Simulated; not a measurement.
Computed with an electronic-structure code on PBE0-D4/def2-TZVP structures; ΔE is electronic, products minus reactants. CCSD(T)/CBS adds triple-zeta CCSD(T) − MP2 to the extrapolated MP2 energy (def2 sets, frozen cores). Functionals use def2-TZVPP. def2 core potentials past Kr. For Sn outer-core shells are correlated without core-valence functions, which leaves a few kJ/mol of doubt a bond. One conformer a species, not always the lowest.

Reaction (redistribution): `O=C[SiH2][SiH2]F` + `[CH3][SnH2][SiH2]O` → `O[SiH2][SiH2][SiH2]F` + `[CH3][SnH2][CH]=O`

Is it downhill or uphill in electronic energy at CCSD(T)/CBS, and by how much? (An estimate is asked.)

Computed: Uphill: ΔE = +20.2 kJ/mol.

What do these levels give: B2PLYP, PBE, r2SCAN, PBE0, CCSD/def2-TZVPP, CCSD(T)/def2-TZVPP? (Estimate.)

Computed: B2PLYP 19.8, PBE 14.3, r2SCAN 15.7, PBE0 17.2, CCSD/def2-TZVPP 19.0, CCSD(T)/def2-TZVPP 17.5 kJ/mol.

Largest T1 diagnostic among the species: 0.015.

In def2-TZVPP, CCSD(T) changes the Hartree–Fock value by −7.1 kJ/mol (the triples alone add −1.5 kJ/mol) and MP2 changes it by −3.5 kJ/mol.

Wall-clock times of runs on species here (10 to 12 atoms): PBE0-D4/def2-TZVPP single point (4 runs), 2.4 to 3.6 s each; CCSD(T)/def2-TZVPP single point (4 runs), 2.3 to 4.3 min each. They ran on 4 threads of Arm Neoverse V1 or Arm Neoverse V2. The hosts were shared with other jobs. The program was a development build.
